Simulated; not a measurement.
Problem. The mean radii <r> (bohr) of the occupied orbitals of an atom or ion are listed with their occupations. All-electron calculation, non-relativistic Kohn-Sham, r2SCAN, spin-polarised, spherical densities, point nucleus; meta-GGA in the generalised Kohn-Sham scheme. Program: a radial shooting solver on a logarithmic mesh with Libxc functionals.

orbital  occ.      <r>
1s up       1  0.01575
1s down     1  0.01575
2s up       1  0.06580
2s down     1  0.06580
2p up       3  0.05547
2p down     3  0.05547
3s up       1   0.1632
3s down     1   0.1632
3p up       3   0.1547
3p down     3   0.1546
3d up       5   0.1338
3d down     5   0.1338
4s up       1   0.3451
4s down     1   0.3451
4p up       3   0.3439
4p down     3   0.3439
4d up       5   0.3388
4d down     5   0.3388
4f up       7   0.3226
4f down     7   0.3225
5s up       1   0.7073
5s down     1   0.7042
5p up       3   0.7345
5p down     3   0.7311
5d up       5   0.8072
5d down     5   0.8042
6s up       1    1.559
6s down     1    1.604
6p up       3    1.735
6p down     3    1.792
5f up       7    1.098
7s up       1    3.978
7s down     1    4.139

Name the element and its charge. Open shells, if any, are filled with parallel spins first.

Solution. Z = 96, curium, charge +1: Cm+ in [Rn] 5f7 7s2. The 1s radius gives Z: for a bare nucleus <r> = 1.5/Z, 0.01562 bohr for Z = 96, and screening makes it slightly larger (0.01575 here). The occupations add up to 95, and the charge is Z minus that.

The calculation behind this took 0.72 s of wall time on one thread (processor not recorded).
